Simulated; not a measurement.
A nudged elastic band was laid between two geometries of FH3O2Si + H (8 atoms, charge 0, multiplicity 2).

These are results of an electronic-structure code, UKS PBE-D4/def2-SVP, not measurements.

| Item | Value |
| --- | --- |
| movable images | 7 |
| climbing image | yes |
| spring | 5.0 eV/Å² |
| optimiser | quadratic models (default) |
| start path | through a guess of the saddle point |
| force threshold | 0.05 eV/Å |
| iteration limit | 60 |
| end points | relaxed |

Image 0:

```xyz
8
Properties=species:S:1:pos:R:3
Si 0.276 -0.498 0.440
H -1.649 1.939 2.381
H 1.608 -0.603 -0.210
F -0.483 0.800 -0.209
O -0.728 -1.810 0.223
H -1.264 -1.806 -0.589
O 0.550 -0.310 2.061
H -0.233 -0.423 2.628
```

Image 8:

```xyz
8
Properties=species:S:1:pos:R:3
Si 0.048 0.087 0.086
H -0.636 0.838 2.694
H 1.533 -0.148 0.249
F -0.202 0.068 -1.559
O -0.847 -1.292 0.572
H -1.278 -1.731 -0.185
O 0.010 0.135 2.488
H -0.551 -0.668 2.380
```

**Question.** Which bonds break or form, and what moves?

**Answer.** Bonds broken: Si1–O7. Bonds formed: H2–O7. FH3O2Si + H becomes FH2OSi + H2O.

**Question.** What energy profile does the band end with?

**Answer.** It converged. The highest image is number 3 of 0 to 8, 0.96 eV above the first end and 0.83 eV above the last; the last end lies 0.13 eV above the first. The profile has 2 maxima (images 3, 7) with wells between them (image 5): this band takes more than one step, which may be the mechanism or a detour left from its start path. A vibrational analysis at the climbing image gives one clearly imaginary mode, 947i cm⁻¹: a first-order saddle point.

```tsv
image	path coordinate (Å)	energy (eV)	Si1–O7 (Å)	H2–O7 (Å)
0	0.00	0.00	1.65	3.16
1	1.86	0.01	1.65	2.93
2	3.72	0.01	1.67	3.58
3	5.58	0.96	1.85	1.19
4	6.93	0.29	2.48	0.98
5	8.29	0.19	2.61	0.98
6	9.64	0.33	2.72	0.98
7	11.00	0.34	2.79	0.98
8	12.35	0.13	2.40	0.98
```

**Question.** What is the geometry of the highest image?

**Answer.** 
```xyz
8
Properties=species:S:1:pos:R:3
Si -0.135 -0.343 0.294
H 0.637 0.784 2.816
H 1.300 -0.100 -0.018
F -1.009 0.788 -0.523
O -0.394 -1.898 -0.285
H -1.297 -2.238 -0.141
O -0.067 0.166 2.076
H -0.959 0.131 2.506
```

Time of the run: 5.9 min on 2 threads of Arm Neoverse V2, with other jobs on the host, peak memory 0.16 GiB.
